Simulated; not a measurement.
Values are calculated unless marked as measured or tabulated.
The germanium ion Ge8+, configuration [Ar] 3d5.5 4d0.5 (fractional occupations, a model configuration). Code: a radial shooting solver on a logarithmic mesh with Libxc functionals. Model: Dirac Kohn-Sham, BLYP, spin-unpolarised, spherical densities, point nucleus; open shells fill j = l - 1/2 first.

Normalised radial functions P(r) = r R(r) (large component), r in bohr:

r,3p1/2,4s1/2,4p1/2
0.005747,0.0157,0.1074,0.0072
0.006531,0.0195,0.1184,0.0090
0.007423,0.0243,0.1300,0.0112
0.008437,0.0302,0.1420,0.0139
0.009589,0.0376,0.1544,0.0173
0.0109,0.0467,0.1668,0.0215
0.01249,0.0587,0.1797,0.0270
0.01419,0.0727,0.1910,0.0334
0.01613,0.0898,0.2009,0.0413
0.01833,0.1105,0.2087,0.0508
0.02083,0.1356,0.2135,0.0623
0.02368,0.1655,0.2145,0.0760
0.02691,0.2010,0.2103,0.0923
0.03083,0.2453,0.1990,0.1126
0.03505,0.2936,0.1807,0.1347
0.03983,0.3483,0.1537,0.1597
0.04527,0.4089,0.1172,0.1873
0.05145,0.4743,0.0709,0.2170
0.05848,0.5424,0.0151,0.2478
0.067,0.6144,-0.0532,0.2801
0.07614,0.6770,-0.1232,0.3077
0.08654,0.7285,-0.1947,0.3297
0.09836,0.7617,-0.2621,0.3427
0.1118,0.7682,-0.3182,0.3427
0.1271,0.7391,-0.3549,0.3253
0.1456,0.6598,-0.3635,0.2836
0.1654,0.5332,-0.3351,0.2194
0.188,0.3534,-0.2668,0.1304
0.2137,0.1232,-0.1584,0.0187
0.2429,-0.1479,-0.0159,-0.1097
0.2761,-0.4433,0.1480,-0.2447
0.3163,-0.7577,0.3234,-0.3793
0.3595,-1.0254,0.4634,-0.4798
0.4086,-1.2376,0.5522,-0.5362
0.4643,-1.3706,0.5663,-0.5327
0.5278,-1.4105,0.4909,-0.4586
0.5998,-1.3563,0.3248,-0.3124
0.6817,-1.2208,0.0823,-0.1031
0.781,-1.0144,-0.2256,0.1656
0.8877,-0.7926,-0.5195,0.4309
1.009,-0.5743,-0.7713,0.6721
1.147,-0.3833,-0.9414,0.8546
1.303,-0.2336,-1.0049,0.9513
1.481,-0.1286,-0.9582,0.9496
1.697,-0.0601,-0.8099,0.8476
1.929,-0.0257,-0.6183,0.6858
2.192,-0.0095,-0.4215,0.4989
2.491,-0.0029,-0.2543,0.3239
2.832,-0.0008,-0.1342,0.1854
3.218,-0.0002,-0.0608,0.0921
3.687,0.0000,-0.0217,0.0367
4.191,0.0000,-0.0068,0.0128
4.763,0.0000,-0.0017,0.0037
5.413,0.0000,-0.0003,0.0008

3p1/2: eigenvalue -295.07 eV, 1 radial node at r = 0.227 bohr, <r> = 0.598 bohr, 90 % of the charge inside 0.905 bohr. 4s1/2 (empty): eigenvalue -126.98 eV, 3 radial nodes at r = 0.0604, 0.246, 0.708 bohr, <r> = 1.40 bohr, 90 % of the charge inside 1.99 bohr. 4p1/2 (empty): eigenvalue -111.44 eV, 2 radial nodes at r = 0.218, 0.720 bohr, <r> = 1.48 bohr, 90 % of the charge inside 2.12 bohr.

Run time: the calculation behind this needed 0.12 s of wall time on one thread (processor not recorded).
